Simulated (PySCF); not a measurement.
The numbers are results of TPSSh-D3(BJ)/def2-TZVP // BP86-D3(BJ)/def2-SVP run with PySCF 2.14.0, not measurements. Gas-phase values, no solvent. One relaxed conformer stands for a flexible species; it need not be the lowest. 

Reference species: [W(OH)6] (neutral, multiplicity 1).

The charge on the central atom (Mulliken) comes out as 1.49 e and the mean distance from the central atom to its bonded neighbours is 1.940 Å. The coordination number comes out as 6 and the HOMO–LUMO gap is 4.71 eV.

After one change: the charge on the central atom (Mulliken) decreases by 0.18 e; the mean distance from the central atom to its bonded neighbours goes up by 0.119 Å; the coordination number stays essentially unchanged; the HOMO–LUMO gap drops by 0.14 eV.

Which change was made? The new species is one of these.
A. [W(OH)5(CH3)]
B. [W(CH3)6]
C. [W(OH)4(CH3)2]
D. [W(OH)3(CH3)3]

D, [W(OH)3(CH3)3]
